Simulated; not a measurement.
**Nudged elastic band run: F3GeH3O**

Input file:

```yaml
crystal:
  periodic: [false, false, false]
  atoms:
    - { symbol: Ge, position_ang: [-0.35654, 0.252157, 0.033088] }
    - { symbol: O, position_ang: [-0.743004, 0.154656, 1.717071] }
    - { symbol: H, position_ang: [-0.288193, -0.609359, 2.117732] }
    - { symbol: F, position_ang: [1.331426, -0.228147, -0.112732] }
    - { symbol: H, position_ang: [-0.568783, 1.619141, -0.58802] }
    - { symbol: F, position_ang: [-1.15214, -0.969872, -0.880689] }
    - { symbol: F, position_ang: [1.127344, -1.83861, 1.848114] }
    - { symbol: H, position_ang: [1.52409, -1.380666, 1.131636] }
basis:
  gaussian: { orbitals: def2-SVP }
hamiltonian:
  xc: pbe0
  dispersion: d4
neb:
  order_check: false
  images: 7
  f_tol: 0.05
  max_iterations: 60
  final_atoms:
    - { symbol: Ge, position_ang: [0.40861098, -0.1123702, -0.12742632] }
    - { symbol: O, position_ang: [-0.47647148, -0.26712803, 2.09027248] }
    - { symbol: H, position_ang: [-1.19686741, -0.8928533, 1.93077525] }
    - { symbol: F, position_ang: [1.06024951, -0.2079242, -1.72526483] }
    - { symbol: H, position_ang: [0.19652129, 1.36071883, 0.1481223] }
    - { symbol: F, position_ang: [-0.97962164, -1.13249608, -0.30605423] }
    - { symbol: F, position_ang: [1.64101199, -0.95357301, 0.75189474] }
    - { symbol: H, position_ang: [0.22076676, -0.795074, 2.50388061] }
  initial_path:
    images:
      - { positions_ang: [[-0.35654, 0.252157, 0.033088], [-0.743004, 0.154656, 1.717071], [-0.288193, -0.609359, 2.117732], [1.331426, -0.228147, -0.112732], [-0.568783, 1.619141, -0.58802], [-1.15214, -0.969872, -0.880689], [1.127344, -1.83861, 1.848114], [1.52409, -1.380666, 1.131636]] }
      - { positions_ang: [[-0.2579418, 0.19673735, 0.02806736], [-0.56557789, 0.10232763, 1.82032824], [-0.45727458, -0.53453365, 2.19482279], [1.40821026, -0.17487941, -0.20834819], [-0.58187833, 1.55064676, -0.55931085], [-1.06174734, -1.0478066, -0.81745875], [1.0913933, -1.78034465, 1.53712424], [1.29901638, -1.31284744, 1.27097517]] }
      - { positions_ang: [[-0.15934361, 0.1413177, 0.02304672], [-0.38815178, 0.04999927, 1.92358548], [-0.62635615, -0.45970831, 2.27191358], [1.48499451, -0.12161181, -0.30396438], [-0.59497366, 1.48215252, -0.5306017], [-0.97135468, -1.1257412, -0.75422851], [1.05544259, -1.72207929, 1.22613447], [1.07394276, -1.24502887, 1.41031433]] }
      - { positions_ang: [[-0.06074541, 0.08589804, 0.01802608], [-0.21072567, -0.0023291, 2.02684272], [-0.79543773, -0.38488296, 2.34900437], [1.56177877, -0.06834422, -0.39958057], [-0.60806898, 1.41365828, -0.50189255], [-0.88096202, -1.2036758, -0.69099826], [1.01949189, -1.66381394, 0.91514471], [0.84886914, -1.17721031, 1.5496535]] }
      - { positions_ang: [[0.03785279, 0.03047839, 0.01300544], [-0.03329955, -0.05465746, 2.13009996], [-0.9645193, -0.31005761, 2.42609517], [1.63856303, -0.01507663, -0.49519676], [-0.62116431, 1.34516404, -0.4731834], [-0.79056935, -1.2816104, -0.62776802], [0.98354118, -1.60554858, 0.60415495], [0.62379552, -1.10939175, 1.68899266]] }
      - { positions_ang: [[0.13054234, -0.00523376, -0.0221025], [-0.14409253, -0.1077751, 2.12014309], [-1.02260633, -0.45575654, 2.30226519], [1.49398465, -0.06328852, -0.80271378], [-0.41674291, 1.34905274, -0.31785698], [-0.83783243, -1.24433182, -0.54733957], [1.14790888, -1.44255469, 0.6410899], [0.52303833, -1.03081231, 1.89271465]] }
      - { positions_ang: [[0.22323188, -0.0409459, -0.05721044], [-0.25488552, -0.16089275, 2.11018622], [-1.08069335, -0.60145546, 2.17843521], [1.34940627, -0.11150042, -1.11023079], [-0.21232151, 1.35294143, -0.16253055], [-0.8850955, -1.20705324, -0.46691112], [1.31227659, -1.27956079, 0.67802484], [0.42228114, -0.95223288, 2.09643664]] }
      - { positions_ang: [[0.31592143, -0.07665805, -0.09231838], [-0.3656785, -0.21401039, 2.10022935], [-1.13878038, -0.74715438, 2.05460523], [1.20482789, -0.15971231, -1.41774781], [-0.00790011, 1.35683013, -0.00720413], [-0.93235857, -1.16977466, -0.38648268], [1.47664429, -1.1165669, 0.71495979], [0.32152395, -0.87365344, 2.30015863]] }
      - { positions_ang: [[0.40861098, -0.1123702, -0.12742632], [-0.47647148, -0.26712803, 2.09027248], [-1.19686741, -0.8928533, 1.93077525], [1.06024951, -0.2079242, -1.72526483], [0.19652129, 1.36071883, 0.1481223], [-0.97962164, -1.13249608, -0.30605423], [1.64101199, -0.95357301, 0.75189474], [0.22076676, -0.795074, 2.50388061]] }
```

Command:

```bash
$ dft run input.yaml --threads 2 --pin off --max-ram 3072MiB --backend cpu --events-out ev --progress --plain --runs-dir out
```

Output, in part (warnings, iteration lines, the closing report on the highest movable image, with atoms numbered from 0):

```
NEB end point (image 0): max|allowed force component| = 2.336e-2 eV/Å (the criterion of neb.relax_end_points is 1.000e-2)
NEB end point (image 8): max|allowed force component| = 1.057e-2 eV/Å (the criterion of neb.relax_end_points is 1.000e-2)
NEB iter   1: max|band force component| = 1.491e2 eV/Å  barrier→ = 24.3223 eV  barrier← = 24.5768 eV  Δτ_max = 0.2000 Å  (238 SCF iters)
NEB iter   2: max|band force component| = 6.681e1 eV/Å  barrier→ = 13.1946 eV  barrier← = 13.4491 eV  Δτ_max = 0.2000 Å  (236 SCF iters)
NEB iter   3: max|band force component| = 3.773e1 eV/Å  barrier→ = 4.6389 eV  barrier← = 4.8934 eV  Δτ_max = 0.1994 Å  (216 SCF iters)
NEB iter   4: max|band force component| = 1.758e1 eV/Å  barrier→ = 2.1327 eV  barrier← = 2.3872 eV  Δτ_max = 0.2000 Å  (201 SCF iters)
NEB iter   5: max|band force component| = 8.302e0 eV/Å  barrier→ = 0.8931 eV  barrier← = 1.1476 eV  Δτ_max = 0.1976 Å  (203 SCF iters)
NEB iter   6: max|band force component| = 2.925e0 eV/Å  barrier→ = 0.7651 eV  barrier← = 1.0196 eV  Δτ_max = 0.2000 Å  (200 SCF iters)
NEB iter   7: max|band force component| = 2.173e0 eV/Å  barrier→ = 0.6919 eV  barrier← = 0.9464 eV  Δτ_max = 0.1039 Å  (206 SCF iters)
NEB iter   8: max|band force component| = 9.936e-1 eV/Å  barrier→ = 0.6956 eV  barrier← = 0.9501 eV  Δτ_max = 0.0930 Å  (207 SCF iters)
NEB iter   9: max|band force component| = 4.230e-1 eV/Å  barrier→ = 0.6614 eV  barrier← = 0.9159 eV  CI = image 4  Δτ_max = 0.1643 Å  (204 SCF iters)
NEB iter  10: max|band force component| = 4.326e-1 eV/Å  barrier→ = 0.8072 eV  barrier← = 1.0617 eV  CI = image 4  Δτ_max = 0.0711 Å  (209 SCF iters)
NEB iter  11: max|band force component| = 3.668e-1 eV/Å  barrier→ = 0.8389 eV  barrier← = 1.0934 eV  CI = image 4  Δτ_max = 0.0356 Å  (205 SCF iters)
NEB iter  12: max|band force component| = 1.096e-1 eV/Å  barrier→ = 0.8298 eV  barrier← = 1.0843 eV  CI = image 4  Δτ_max = 0.0557 Å  (203 SCF iters)
NEB iter  13: max|band force component| = 8.115e-2 eV/Å  barrier→ = 0.8284 eV  barrier← = 1.0829 eV  CI = image 4  Δτ_max = 0.0470 Å  (201 SCF iters)
NEB iter  14: max|band force component| = 4.239e-2 eV/Å  barrier→ = 0.8278 eV  barrier← = 1.0823 eV  CI = image 4  Δτ_max = 0.0000 Å  (380 SCF iters)
Total energy: -66734.70091365 eV, -2452.4550241716 hartree
Atom 0 at     0.121624    -0.107276     0.020106 Å, force     0.016202    -0.006042     0.015661 eV/Å
Atom 1 at    -0.013808    -0.129872     1.948793 Å, force    -0.015859    -0.005134    -0.020755 eV/Å
Atom 2 at    -0.899434    -0.104419     2.333564 Å, force     0.003542     0.002816     0.011035 eV/Å
Atom 3 at     1.677966     0.244995    -0.625893 Å, force     0.007291     0.001300    -0.005919 eV/Å
Atom 4 at    -0.638869     1.208998    -0.183197 Å, force     0.005385    -0.003381     0.000194 eV/Å
Atom 5 at    -0.869238    -1.232135    -0.836443 Å, force    -0.008514    -0.007654     0.003699 eV/Å
Atom 6 at     0.981479    -1.720727     0.843482 Å, force    -0.006615     0.031418    -0.012474 eV/Å
Atom 7 at     0.514479    -1.160265     1.765789 Å, force    -0.001431    -0.013322     0.008559 eV/Å
Dipole moment:    -0.550328     0.306574     0.633857 e Å
```

The forces met the threshold. A vibrational analysis at the climbing image gives one clearly imaginary mode, 626i cm⁻¹: a first-order saddle point. The orbitals stay closed-shell, which can raise the energy where a bond breaks towards radicals; this wasn't checked here.

Final band (atoms are numbered from 1 in the order of the input):

```
image  path coordinate (Å)  energy (kcal/mol)  Ge1–O2 (Å)  F7–H8 (Å)  Ge1–F7 (Å)
    0                 0.00                0.0        1.73       0.94        3.14
    1                 0.87                5.7        1.74       0.93        3.23
    2                 1.74                6.7        1.77       0.93        3.33
    3                 2.60                7.6        1.78       0.94        2.79
    4                 3.47               19.1        1.93       1.18        2.01
    5                 4.25                7.7        2.27       1.77        1.77
    6                 5.02                1.1        2.50       2.01        1.74
    7                 5.80               -3.8        2.48       2.14        1.73
    8                 6.57               -5.9        2.39       2.26        1.73
```

The run took 4.5 min on 2 threads of Arm Neoverse V1, on a shared host, peak memory 0.28 GiB.
